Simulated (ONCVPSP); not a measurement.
# Plane-wave convergence, ONCV potential for uranium (U)

ONCVPSP 4.0.1 input, shortened (lines: element, Z, core and valence counts, functional; n l f; lmax; l rc ep ncon nbas qcut; lloc lpopt rc5 dvloc0; l nproj debl; icmod fcfact rcfact), PBE, scalar-relativistic:

```
  U 92.00   13    6        4      upf
    1    0    2.00
    2    0    2.00
    2    1    6.00
    3    0    2.00
    3    1    6.00
    3    2   10.00
    4    0    2.00
    4    1    6.00
    4    2   10.00
    4    3   14.00
    5    0    2.00
    5    1    6.00
    5    2   10.00
    5    3    3.00
    6    0    2.00
    6    1    6.00
    6    2    1.00
    7    0    1.00
    7    1    1.00
    3
    0    2.30    0.00    4    8    4.70
    1    2.60    0.00    4    8    6.10
    2    4.00    0.00    5   10    3.10
    3    1.35    0.00    4    8    9.40
    4    5    1.25    4.00
    0    2    3.00
    1    2    1.50
    2    2    3.00
    3    2    4.00
    0    0.00    0.00
```

**Question.** For each optimised wave give the share of its norm inside rc, the residual kinetic energy above qcut (Ha) and the cutoffs (Ha) for errors of 10, 1, 0.1 and 0.01 mHa per electron.

**Answer.**

```tsv
wave	norm inside rc	residual KE	10 mHa	1 mHa	0.1 mHa	0.01 mHa
6s	0.948	5.4e-05	6.5	8.7	10.9	29.8
7s	0.074	5.7e-05	5.2	8.4	10.8	22.9
6p	0.899	2.4e-08	5.0	10.2	12.7	14.7
7p	0.035	1.2e-08	2.5	7.1	11.1	13.7
6d	0.784	8.9e-05	3.0	3.9	5.2	18.2
d projector 2	0.185	1.7e-02	5.3	12.2	27.0	29.9
5f	0.517	1.1e-03	37.0	44.7	132.6	156.7
f projector 2	0.085	3.1e-03	39.9	49.8	136.9	180.7
```

The occupied waves need 45 Ha and 133 Ha for 1 and 0.1 mHa. Note: ghosts flagged at negative energy: s at -73.0 eV, d at -1059.7 eV; GHOST(+) flagged for p at 42.8 eV. A true bound ghost makes a file unfit for plane-wave use.

Cost: the ONCVPSP run behind this took 8.5 s of wall time on one thread (processor not recorded).
